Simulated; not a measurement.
Polarisabilities and homonuclear dispersion coefficients (atomic units). Method: scalar-relativistic Kohn-Sham, PBE, spin-polarised, spherical densities, finite nucleus; open shells are filled with parallel spins first (spin-orbit coupling, left out, can overturn this in heavy ions); Fermi nuclear charge, rms radius of each element as measured or else 0.836 A^(1/3) + 0.57 fm; computed with a radial shooting solver on a logarithmic mesh with Libxc functionals. Response by self-consistent Sternheimer equations with the Hartree and adiabatic LDA kernel, the relativistic mass of each level held fixed and spin-orbit coupling left out. For heavy and open-shell atoms this level of theory can miss by tens of per cent. "Uncoupled" leaves out the induced potential. Quadrupole and octupole values are given only where no p, d or f shell is open.

| species | configuration | alpha1 (bohr^3) | alpha1, uncoupled | alpha2 (bohr^5) | alpha3 (bohr^7) | C6 | C8 | recommended alpha1 |
|---|---|---|---|---|---|---|---|---|
| No+ | [Rn] 5f14 7s1 | 44.50 | 69.09 | 601.1 | 6660 | 367.0 | 20870 | - |
| Pm2+ | [Xe] 4f5 | 11.68 | 27.21 | - | - | 62.27 | - | - |
| F3+ | [He] 2s2 2p2 | 0.9159 | 1.320 | - | - | 0.8286 | - | - |
| Cd | [Kr] 4d10 5s2 | 47.44 | 88.77 | 455.4 | 8121 | 424.7 | 22110 | 46 +/- 2 |
| Fe+ | [Ar] 3d6 4s1 | 24.23 | 34.48 | - | - | 120.6 | - | - |

Recommended values: Schwerdtfeger and Nagle, table of static dipole polarisabilities (2023 update), measured or computed.

Cost: 5 timed runs behind this needed 0.18 to 5.1 s of wall time each (median 0.98 s), on one thread (processor not recorded).
